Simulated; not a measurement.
C₂H₂AlCl, SMILES `[Cl][Al]1[CH]=[CH]1` from Hartree–Fock to CCSD(T)

Z-matrix (Å, degrees):
```
Al
C 1 1.839
C 1 1.839 2 43.9
Cl 1 2.073 2 158.0 3 180.0
H 2 1.089 1 164.8 3 -179.9
H 3 1.089 1 164.8 2 -179.9
```

The species carries charge 0 and has multiplicity 1. The geometry is a stationary point of PBE0-D4/def2-TZVP. Frozen core, restricted reference, the Gaussian-basis code of the program. CBS rows extrapolate triple and quadruple zeta; past MP2 they add the triple-zeta difference.

```tsv
basis	HF (Eh)	MP2 corr.
def2-SVP	-778.03176	-0.44041
def2-TZVPP	-778.36118	-0.56274
def2-QZVPP	-778.38371	-0.60782
```

Q: Estimate the CCSD correlation energy and the (T) correction in each basis where they were run (hartree).

A: 
| basis | CCSD corr. | (T) |
| --- | --- | --- |
| def2-SVP | -0.47331 | -0.01704 |
| def2-TZVPP | -0.59514 | -0.02935 |
| CBS(def2) | -0.67361 | as TZ |

Wall times of runs on this molecule (6 atoms): PBE0-D4/def2-SVP single point, 1.1 s; PBE0-D4/def2-TZVP vibrational analysis, 74 s. They ran on 2 threads of Arm Neoverse V1. The hosts were shared, so the times are rough. The program was a development build.
